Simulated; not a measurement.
Relaxation of a periodic cell of 21 atoms, SiH$_{2}$C$_{18}$ (surface graphene monolayer, adsorbate SiH2), to a largest force component of 0.03 eV/Å in at most 60 steps.

All numbers below come from an electronic-structure code, DFT PBE, scalar-relativistic, plane waves, PAW. Settings: PAW set soft_1, cutoff 420 eV, k mesh 2x2x1, fermi-dirac smearing 0.02 eV, no spin polarisation.

```xyz
21
Lattice="7.3980 0.0000 0.0000 -3.6990 6.4069 0.0000 0.0000 0.0000 13.0000" Properties=species:S:1:pos:R:3
C 0.000 0.000 1.000
C 1.233 0.712 1.000
C -1.233 2.136 1.000
C 0.000 2.847 1.000
C -2.466 4.271 1.000
C -1.233 4.983 1.000
C 2.466 0.000 1.000
C 3.699 0.712 1.000
C 1.233 2.136 1.000
C 2.466 2.847 1.000
C 0.000 4.271 1.000
C 1.233 4.983 1.000
C 4.932 0.000 1.000
C 6.165 0.712 1.000
C 3.699 2.136 1.000
C 4.932 2.847 1.000
C 2.466 4.271 1.000
C 3.699 4.983 1.000
Si -0.411 1.661 2.670
H 0.822 -0.475 1.560
H 0.787 1.503 3.776
```

Q: Where does it end, and by what steps?

A: The forces met the threshold. Limits of this set-up: coarse k mesh, slab without dipole correction. After 17 steps the energy has fallen by 6.285 eV; Si19 moved furthest, 1.17 Å. Parted: C14–Si19.

| step | energy less start (eV) | largest force component (eV/Å) | accepted |
| --- | --- | --- | --- |
| 0 | 0.0000 | 5.620 | yes |
| 1 | -1.9257 | 4.935 | yes |
| 2 | -3.4020 | 2.545 | yes |
| 3 | -4.3290 | 1.838 | yes |
| 4 | -5.1766 | 1.482 | yes |
| 5 | -5.6910 | 1.030 | yes |
| 6 | -5.9570 | 0.609 | yes |
| 7 | -6.0501 | 0.126 | yes |
| 8 | -6.0567 | 0.494 | yes |
| 9 | -6.0670 | 0.448 | yes |
| 10 | -6.0949 | 0.536 | yes |
| 11 | -6.1614 | 0.606 | yes |
| 12 | -6.1899 | 0.864 | yes |
| 13 | -6.2460 | 0.362 | yes |
| 14 | -6.2711 | 0.219 | yes |
| 15 | -6.2835 | 0.092 | yes |
| 16 | -6.2849 | 0.051 | yes |
| 17 | -6.2853 | 0.018 | yes |

```xyz
21
Lattice="7.3980 0.0000 0.0000 -3.6990 6.4069 0.0000 0.0000 0.0000 13.0000" Properties=species:S:1:pos:R:3
C 0.110 -0.091 1.326
C 1.350 0.665 0.936
C -1.157 2.056 1.039
C 0.102 2.796 1.218
C -2.383 4.201 0.868
C -1.127 4.930 0.875
C 2.565 -0.057 0.819
C 3.797 0.650 0.795
C 1.340 2.050 0.971
C 2.561 2.778 0.848
C 0.096 4.235 0.945
C 1.323 4.922 0.906
C 5.029 -0.062 0.867
C 6.235 0.651 1.031
C 3.791 2.068 0.806
C 5.014 2.787 0.862
C 2.572 4.194 0.893
C 3.793 4.878 0.924
Si -0.650 2.693 3.156
H 0.164 -0.129 2.444
H -0.035 1.322 3.477
```

Whether the end is a true minimum wasn't checked by a vibrational analysis.

Time of the run: 72 s on 1 thread of Intel(R) Xeon(R) 6975P-C (Granite Rapids), with other jobs on the host, peak memory 0.73 GiB.
